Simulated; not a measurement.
Results of a calculation; reference values are marked as such.
Ru15+, configuration [Ne] 3s2 3p4 3d10 4s1 5s2 (not the ground configuration). Level of theory: scalar-relativistic Kohn-Sham, PBE, spin-unpolarised, spherical densities, finite nucleus; Fermi nuclear charge, rms radius 4.4809 fm (a radial shooting solver on a logarithmic mesh with Libxc functionals).

Local quantities along the radius. ELF = 1/(1 + alpha^2) is the electron localisation function; alpha = (tau - tau_W)/tau_unif compares the Pauli kinetic energy density with that of the uniform gas; 4 pi r^2 rho is in e/bohr; -r V(r) is the screened charge that the Kohn-Sham potential presents (atomic units); s = |grad rho|/(2 (3 pi^2)^(1/3) rho^(4/3)) is the reduced gradient. tau is taken from the large components.

| r (bohr) | ELF | alpha | 4 pi r^2 rho | -r V(r) | s |
|---|---|---|---|---|---|
| 0.00169 | 1.000 | 0.02056 | 2.501 | 43.72 | 0.5927 |
| 0.0022 | 1.000 | 0.02116 | 3.942 | 43.62 | 0.5489 |
| 0.002865 | 1.000 | 0.02240 | 6.130 | 43.49 | 0.5187 |
| 0.003731 | 0.999 | 0.02449 | 9.363 | 43.32 | 0.5002 |
| 0.004858 | 0.999 | 0.02786 | 13.98 | 43.10 | 0.4921 |
| 0.006326 | 0.999 | 0.03326 | 20.25 | 42.82 | 0.4942 |
| 0.008237 | 0.998 | 0.04216 | 28.22 | 42.45 | 0.5069 |
| 0.01073 | 0.997 | 0.05762 | 37.41 | 41.99 | 0.5317 |
| 0.01397 | 0.993 | 0.08651 | 46.52 | 41.40 | 0.5707 |
| 0.01819 | 0.979 | 0.1456 | 53.40 | 40.67 | 0.6260 |
| 0.02368 | 0.928 | 0.2781 | 55.74 | 39.77 | 0.6944 |
| 0.03083 | 0.744 | 0.5860 | 52.87 | 38.67 | 0.7498 |
| 0.04015 | 0.423 | 1.167 | 47.73 | 37.36 | 0.7070 |
| 0.05228 | 0.296 | 1.543 | 46.70 | 35.80 | 0.4883 |
| 0.06808 | 0.452 | 1.100 | 54.25 | 34.04 | 0.2959 |
| 0.08864 | 0.704 | 0.6486 | 65.58 | 32.06 | 0.3090 |
| 0.1154 | 0.764 | 0.5552 | 67.99 | 29.84 | 0.4340 |
| 0.1503 | 0.572 | 0.8658 | 56.57 | 27.45 | 0.5517 |
| 0.1957 | 0.314 | 1.480 | 44.99 | 24.99 | 0.4483 |
| 0.2548 | 0.449 | 1.108 | 46.20 | 22.67 | 0.2565 |
| 0.3292 | 0.691 | 0.6682 | 48.33 | 20.63 | 0.3494 |
| 0.4286 | 0.691 | 0.6682 | 35.60 | 18.89 | 0.6107 |
| 0.5582 | 0.410 | 1.200 | 16.86 | 17.65 | 0.9774 |
| 0.7268 | 0.187 | 2.087 | 6.214 | 16.86 | 1.367 |
| 0.9464 | 0.014 | 8.272 | 1.896 | 16.35 | 2.022 |
| 1.232 | 0.031 | 5.634 | 1.616 | 16.02 | 0.2079 |
| 1.605 | 0.947 | 0.2366 | 2.137 | 15.99 | 0.8380 |
| 2.089 | 0.999 | 0.03603 | 0.7383 | 15.55 | 2.819 |
| 2.721 | 1.000 | 0.01451 | 0.05984 | 15.39 | 10.01 |
| 3.543 | 1.000 | 0.01353 | 0.0008788 | 15.11 | 55.73 |

On this mesh the ELF has minima near r = 0.052, 0.20, 1.1 bohr, which separate the shells, and maxima near 0.12 (0.76), 0.38 (0.72).

Run time: the calculation behind this took 0.09 s on one thread of Intel Xeon Platinum 8375C. The host was shared with other jobs, which can slow a run.
